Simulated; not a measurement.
cis-PdMe2(SMe2)2 (C6H18PdS2). The state is a triplet with charge 0. Geometry PBE-D4/def2-SVP; atoms count from 1.

```tsv
atom	x (Å)	y (Å)	z (Å)
Pd1	0.528	-0.654	-0.543
C2	2.591	-0.897	-0.253
H3	3.010	-0.091	0.389
H4	3.052	-0.819	-1.261
H5	2.848	-1.885	0.186
C6	0.398	1.382	-1.335
H7	0.550	1.259	-2.428
H8	1.229	1.980	-0.910
H9	-0.571	1.892	-1.147
S10	-1.828	-1.284	-1.174
C11	-2.005	-0.784	-2.916
C12	-2.909	-0.040	-0.396
H13	-1.656	0.257	-3.057
H14	-3.057	-0.893	-3.248
H15	-1.362	-1.464	-3.508
H16	-2.552	0.982	-0.632
H17	-3.958	-0.174	-0.727
H18	-2.841	-0.200	0.697
S19	0.010	-0.072	1.772
C20	0.876	1.494	2.103
C21	0.995	-1.180	2.832
H22	1.934	1.416	1.782
H23	0.809	1.748	3.180
H24	0.371	2.271	1.500
H25	2.053	-1.175	2.504
H26	0.907	-0.875	3.894
H27	0.579	-2.196	2.698
```

In the def2 sets Pd takes a core potential; there is no spin–orbit coupling. The name describes the singlet; other states may take another shape. At PBE0-D4/def2-TZVP a singlet of charge 0 lies 1.97 eV below the triplet, each at its own geometry.

(1) Estimate the Mulliken populations from the PBE0/def2-TZVP orbitals of the program.

(2) Where does the spin sit?

(3) And the Mayer bond orders between heavy atoms (over 0.3)?

Answers

(1) 
| atom | charge (e) | spin (α − β) | d electrons |
| --- | --- | --- | --- |
| Pd1 | 0.27 | 1.03 | 8.82 |
| C2 | -0.69 | 0.29 | – |
| H3 | 0.09 | -0.01 | – |
| H4 | 0.13 | -0.01 | – |
| H5 | 0.12 | 0.00 | – |
| C6 | -0.67 | 0.50 | – |
| H7 | 0.13 | -0.01 | – |
| H8 | 0.13 | -0.01 | – |
| H9 | 0.10 | -0.01 | – |
| S10 | 0.00 | 0.04 | – |
| C11 | -0.36 | 0.00 | – |
| C12 | -0.36 | 0.00 | – |
| H13 | 0.16 | 0.00 | – |
| H14 | 0.14 | 0.00 | – |
| H15 | 0.16 | 0.00 | – |
| H16 | 0.14 | 0.00 | – |
| H17 | 0.15 | 0.00 | – |
| H18 | 0.16 | 0.00 | – |
| S19 | 0.01 | 0.19 | – |
| C20 | -0.36 | -0.01 | – |
| C21 | -0.36 | -0.01 | – |
| H22 | 0.15 | 0.01 | – |
| H23 | 0.15 | 0.00 | – |
| H24 | 0.16 | 0.00 | – |
| H25 | 0.16 | 0.00 | – |
| H26 | 0.14 | 0.01 | – |
| H27 | 0.15 | 0.00 | – |
Mulliken values depend strongly on the basis.

(2) Summed by element: Pd 1.03, C 0.78, H -0.03, S 0.23, of 2 unpaired in all. Largest on single atoms: Pd1 1.03, C6 0.50, C2 0.29.

(3) Pd1–C2 0.81 (2.10 Å); Pd1–C6 0.65 (2.19 Å); Pd1–S10 0.46 (2.52 Å); Pd1–S19 0.55 (2.44 Å); S10–C11 1.01 (1.82 Å); S10–C12 1.01 (1.82 Å); S19–C20 1.01 (1.82 Å); S19–C21 1.01 (1.82 Å).
